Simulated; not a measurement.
Yb, configuration [Xe] 4f14 6s2.

Calculated with a radial shooting solver on a logarithmic mesh with Libxc functionals: Dirac Kohn-Sham, SOGGA, spin-unpolarised, spherical densities, finite nucleus; Fermi nuclear charge, rms radius 5.3108 fm.

Energy parts (hartree):
| part | energy |
|---|---|
| total | -14069.3647 |
| kinetic | 15624.6916 |
| electron-nucleus | -34940.3502 |
| Hartree | 5535.9432 |
| exchange-correlation | -289.6493 |

Orbitals (lengths in bohr, moments of r in powers of bohr; <r^-3> diverges for s and p1/2):
| orbital | occ. | eigenvalue (hartree) | <r> | <r^-3> |
|---|---|---|---|---|
| 1s1/2 | 2 | -2246.346 | 0.01967 | - |
| 2s1/2 | 2 | -380.3822 | 0.08278 | - |
| 2p1/2 | 2 | -362.9055 | 0.06873 | - |
| 2p3/2 | 4 | -324.4515 | 0.07623 | 13460 |
| 3s1/2 | 2 | -85.72385 | 0.2164 | - |
| 3p1/2 | 2 | -77.99473 | 0.2061 | - |
| 3p3/2 | 4 | -69.83372 | 0.2202 | 2974 |
| 3d3/2 | 4 | -56.64643 | 0.1935 | 509.3 |
| 3d5/2 | 6 | -54.86275 | 0.1979 | 441.3 |
| 4s1/2 | 2 | -16.85276 | 0.4880 | - |
| 4p1/2 | 2 | -13.72368 | 0.4957 | - |
| 4p3/2 | 4 | -11.87382 | 0.5282 | 673.8 |
| 4d3/2 | 4 | -6.72123 | 0.5535 | 99.25 |
| 4d5/2 | 6 | -6.38446 | 0.5651 | 84.31 |
| 5s1/2 | 2 | -2.01286 | 1.209 | - |
| 5p1/2 | 2 | -1.16770 | 1.368 | - |
| 5p3/2 | 4 | -0.94333 | 1.488 | 79.39 |
| 6s1/2 | 2 | -0.14155 | 3.925 | - |
| 4f5/2 | 6 | -0.13675 | 0.7780 | 12.68 |
| 4f7/2 | 8 | -0.08836 | 0.8041 | 11.99 |
| 6p1/2 | 0 | -0.04463 | 5.494 | - |
| 6p3/2 | 0 | -0.03541 | 5.980 | 3.309 |
| 5d3/2 | 0 | -0.02642 | 3.701 | 2.161 |
| 5d5/2 | 0 | -0.01976 | 4.019 | 1.604 |

The highest occupied level is 4f7/2 at -2.404 eV. Summed over all electrons, <r^2> = 72.41 bohr^2, which gives a Langevin (diamagnetic) susceptibility term of -57.3 x 10^-6 cm^3/mol. The density falls to 0.001 e/bohr^3 at r = 5.05 bohr.

Time and hardware: the calculation behind this took 0.36 s (wall time) on one thread (processor not recorded).
